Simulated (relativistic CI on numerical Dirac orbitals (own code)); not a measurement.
One change at a time: Md99+

Base calculation: Dirac-Coulomb-Breit CI, separate exchange-only KLI orbitals for each configuration, QED by a radiative potential, unscaled Slater integrals.

Configurations in the expansion: 1s2, 1s.2s, 1s.2p, 1s.3s, 1s.3p, 1s.3d, 1s.4s, 1s.4p, 1s.4d, 1s.4f, 1s.5s, 1s.5p, 1s.5d, 1s.5f, 1s.5g, 1s.6s, 1s.6p, 1s.6d, 2s2. Levels of other configurations are missing.

Variants: (1) valence Slater integrals scaled by 0.9; (2) Breit term removed. Shifts of the energy above 1s2 1S_0, in eV, for the lowest level and the first level of each name with at least 55 % of one term (blank where a level changes its place among those of its configuration and J or its character, or is not in the variant):

```
      Level    Base  Δ(1)  Δ(2)
   1s2 1S_0       0     0     0
 1s.2s 3S_1  119690    +6  +456
1s.2p 3P°_1  119828     0  +453
1s.2p 3P°_0  120000    +3  +249
 1s.2s 1S_0  120027   -18  +352
1s.2p 3P°_2  126811    +2  +446
1s.2p 1P°_1  126882    -3  +426
 1s.3s 3S_1  144101    +1  +455
1s.3p 3P°_1  144133     0  +455
1s.3p 3P°_0  144176    +1  +404
 1s.3s 1S_0  144189    -4  +427
1s.3p 3P°_2  146217    +1  +453
 1s.3d 3D_2  146223     0  +459
 1s.3d 3D_1  146234     0  +448
1s.3p 1P°_1  146239    -1  +446
 1s.3d 3D_3  146718     0  +458
 1s.3d 1D_2  146725     0  +451
 1s.4s 3S_1  152302    +1  +455
1s.4p 3P°_1  152314     0  +455
1s.4p 3P°_0  152331     0  +435
 1s.4s 1S_0  152337    -2  +444
1s.4p 3P°_2  153179     0  +454
```

At this charge energies of transitions that change n are usually good to better than 1 %, and those within a shell (Δn = 0) to a few per cent.

Ionisation energy from the two ground configurations alone: base 162066 eV; Breit term removed 162522 eV. The NIST ASD value (theoretical) is 162066 eV.

LS names give the leading component of a level, which can be under half, so a name can repeat, a term be missing and a line seem to break the LS rules.

Run times: 3 timed runs behind this took 0.4 to 3.7 s of wall time each, on one thread (processor not recorded).
